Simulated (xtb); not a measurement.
xtb input (GFN1-xTB):

```bash
xtb mol.xyz --gfn 1 --sp --chrg -2 --uhf 0
```
mol.xyz:
```
8

B     -0.00276871    -0.00064845     0.90671966
H      1.16031926     0.00200276     1.41042327
H     -0.58921149     1.00608022     1.40579906
H     -0.58399556    -1.01110136     1.40437239
B      0.00276871     0.00064845    -0.90671966
H      0.58399556     1.01110136    -1.40437239
H     -1.16031926    -0.00200276    -1.41042327
H      0.58921149    -1.00608022    -1.40579906
```

End of the output:

```
         :::::::::::::::::::::::::::::::::::::::::::::::::::::
         ::                     SUMMARY                     ::
         :::::::::::::::::::::::::::::::::::::::::::::::::::::
         :: total energy              -6.163597451228 Eh    ::
         :: gradient norm              0.014647036080 Eh/a0 ::
         :: HOMO-LUMO gap              8.070305197935 eV    ::
         ::.................................................::
         :: SCC energy                -6.207010743940 Eh    ::
         :: -> electrostatic           0.477580860099 Eh    ::
         :: repulsion energy           0.044826478113 Eh    ::
         :: dispersion energy         -0.001413185401 Eh    ::
         :: halogen bond corr.         0.000000000000 Eh    ::
         :: add. restraining           0.000000000000 Eh    ::
         :: total charge              -2.000000000000 e     ::
         :::::::::::::::::::::::::::::::::::::::::::::::::::::

           -------------------------------------------------
          |                Property Printout                |
           -------------------------------------------------

    * Orbital Energies and Occupations

         #    Occupation            Energy/Eh            Energy/eV
      -------------------------------------------------------------
         1        2.0000           -0.0951774              -2.5899
         2        2.0000           -0.0709042              -1.9294
         3        2.0000            0.0107923               0.2937
         4        2.0000            0.0107923               0.2937
         5        2.0000            0.0397174               1.0808
         6        2.0000            0.0397174               1.0808
         7        2.0000            0.0720656               1.9610 (HOMO)
         8                          0.3686439              10.0313 (LUMO)
         9                          0.3883886              10.5686
        10                          0.3977779              10.8241
        11                          0.3977779              10.8241
        12                          0.4155583              11.3079
        13                          0.4155583              11.3079
        14                          0.5734228              15.6036
        15                          0.5734228              15.6036
        16                          0.5944876              16.1768
        17                          0.7109850              19.3469
        18                          0.7279099              19.8074
       ...                                ...                  ...
        20                          0.7296330              19.8543
      -------------------------------------------------------------
Note: The following floating-point exceptions are signalling: IEEE_DENORMAL
normal termination of xtb
                  HL-Gap            0.2965783 Eh            8.0703 eV
             Fermi-level            0.2203547 Eh            5.9962 eV

  Mulliken/CM5 charges         n(s)   n(p)   n(d)
     1B    -0.27490 -0.53410   0.956  2.319  0.000
     2H    -0.24170 -0.15530   1.242  0.000  0.000
     3H    -0.24170 -0.15530   1.242  0.000  0.000
     4H    -0.24170 -0.15530   1.242  0.000  0.000
     5B    -0.27490 -0.53410   0.956  2.319  0.000
     6H    -0.24170 -0.15530   1.242  0.000  0.000
     7H    -0.24170 -0.15530   1.242  0.000  0.000
     8H    -0.24170 -0.15530   1.242  0.000  0.000

Wiberg/Mayer (AO) data.
largest (>0.10) Wiberg bond orders for each atom

 ---------------------------------------------------------------------------
     #   Z sym  total        # sym  WBO       # sym  WBO       # sym  WBO
 ---------------------------------------------------------------------------
     1   5 B    3.800 --     5 B    1.002     4 H    0.928     2 H    0.928
                             3 H    0.928
     2   1 H    0.959 --     1 B    0.928
     3   1 H    0.959 --     1 B    0.928
     4   1 H    0.959 --     1 B    0.928
     5   5 B    3.800 --     1 B    1.002     6 H    0.928     7 H    0.928
                             8 H    0.928
     6   1 H    0.959 --     5 B    0.928
     7   1 H    0.959 --     5 B    0.928
     8   1 H    0.959 --     5 B    0.928
 ---------------------------------------------------------------------------

Topologies differ in total number of bonds
Writing topology from bond orders to xtbtopo.mol

 dipole moment from electron density (au)
     X       Y       Z
  -0.0000  -0.0000  -0.0000  total (Debye):    0.000

           -------------------------------------------------
          | TOTAL ENERGY               -6.163597451228 Eh   |
          | GRADIENT NORM               0.014647036080 Eh/α |
          | HOMO-LUMO GAP               8.070305197935 eV   |
           -------------------------------------------------

------------------------------------------------------------------------
------------------------------------------------------------------------
 total:
 SCF:
```

It need not be the lowest isomer of its formula.
